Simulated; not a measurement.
Values are calculated unless marked as measured or tabulated.
Species: Re4+. Configuration: [Xe] 4f14 5d2 6s1 (not the ground configuration).

Level of theory: scalar-relativistic Kohn-Sham, SCAN, spin-polarised, spherical densities, finite nucleus; open shells are filled with parallel spins first (spin-orbit coupling, left out, can overturn this in heavy ions); meta-GGA in the generalised Kohn-Sham scheme; Fermi nuclear charge, rms radius 5.3698 fm (a radial shooting solver on a logarithmic mesh with Libxc functionals).

Energy parts (hartree):
total: -16688.3826
kinetic: 18436.7500
electron-nucleus: -41178.3344
Hartree: 6383.4120
exchange-correlation: -330.2103

Orbitals (lengths in bohr, moments of r in powers of bohr):
orbital  occ.  eigenvalue (hartree)   <1/r>
1s up       1             -2637.784   88.73
1s down     1             -2637.782   88.73
2s up       1             -459.8366   20.78
2s down     1             -459.8318   20.78
2p up       3             -401.4227   18.75
2p down     3             -401.4179   18.75
3s up       1             -108.2821   7.705
3s down     1             -108.2807   7.705
3p up       3             -90.95040   7.091
3p down     3             -90.94845   7.091
3d up       5             -71.26694   6.687
3d down     5             -71.26294   6.687
4s up       1             -24.23345   3.271
4s down     1             -24.22694   3.271
4p up       3             -18.52207   2.972
4p down     3             -18.51570   2.972
4d up       5             -11.33179   2.648
4d down     5             -11.32263   2.648
4f up       7              -3.38350   2.166
4f down     7              -3.36500   2.173
5s up       1              -4.95448   1.304
5s down     1              -4.93653   1.304
5p up       3              -3.50521   1.110
5p down     3              -3.46764   1.122
5d up       2              -1.82747  0.8104
6s up       1              -1.57777  0.5640

The highest occupied level is 6s up at -42.933 eV. Summed over all electrons, <r^2> = 34.64 bohr^2, which gives a Langevin (diamagnetic) susceptibility term of -27.4 x 10^-6 cm^3/mol. The electron density at the nucleus is 1.649e+06 e/bohr^3 (large components only). The spin density at the nucleus is 201.5 e/bohr^3 (1s 0.4, 2s -0.2, 3s 0.7, 4s 2.6, 5s 0.7, 6s 197.2).

Empty levels of this run are not shown, since the potential may be unsettled where no density lies.

Time and hardware: the run behind this needed 0.22 s (wall time) on one thread (processor not recorded).
